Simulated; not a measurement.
Several starts with the same atoms were relaxed. FH5O2Si2, drawn as O[Si](O)(F)[SiH3]. Multiplicity 1 throughout.

Atoms are numbered as in this geometry, which each start damages in one way:

```xyz
10

O     -1.3095    -1.0544     1.1520
Si    -0.7641    -0.3500    -0.3157
O     -1.5909     1.1298    -0.5884
F     -1.0750    -1.4070    -1.5919
Si     1.4347     0.0304    -0.1938
H     -1.0843    -0.3893     1.8504
H     -1.3533     1.6985     0.1868
H      1.8972     0.6298    -1.4542
H      2.1381    -1.2401     0.0358
H      1.7071     0.9522     0.9189
```
Charge 0, spin multiplicity 1.

Method: PBE0/def2-TZVP, restricted.

```
                                          start                                                                                            first stationary point                                                                              final structure  point group  ΔE (kcal/mol)
-  --------------------------------------------  ----------------------------------------------------------------------------------------------------------------  -------------------------------------------------------------------------------------------  -----------  -------------
A                all coordinates scaled by 1.20  first-order saddle (Cs; mode on H; against the end: another conformation, F–Si–O–H torsions 172° against 38/79°)                                                                                   same bonds           C1            0.0
B              positions of O1 and F4 exchanged                                                                                                           minimum                                                                                   same bonds           C1            0.0
C  every atom displaced at random, sigma 0.10 A                                                                                                           minimum                                                                                   same bonds           C1            0.0
D             positions of O3 and Si5 exchanged                                                                                                           minimum  lost O–H, Si–H, Si–H; formed O–H, O–H, Si–H (bonds: 1 F–Si, 3 H–O, 2 H–Si, 2 O–Si, 1 Si–Si)           C1           59.3
E                 bond O3-H7 stretched by 1.4 A                                                                                                           minimum        same bonds; against C: another conformation, H–O–Si–O torsions 56/59° against 37/157°           C1            0.7
F                all coordinates scaled by 0.85  first-order saddle (Cs; mode on H; against the end: another conformation, F–Si–O–H torsions 172° against 37/79°)                                                                                   same bonds           C1            0.0
G  every atom displaced at random, sigma 0.30 A                                                                                                           minimum        same bonds; against C: another conformation, H–O–Si–O torsions 56/59° against 37/157°           C1            0.7
```

A symmetric start tends to keep its symmetry and may stop on a saddle point; such points were followed down their imaginary modes. ΔE is the electronic energy of the final structure above the lowest one found. Bonds are judged by distance (1.2 times the sum of covalent radii, 1.32 for bridging hydrogen, 1.5 where pieces are held stiffly; atoms across a flat four-ring of two O, N, S or halogen bridges, and doubly bridged s-block atoms, are not joined). An optimiser finds the nearest stationary point, so a lower structure may exist.
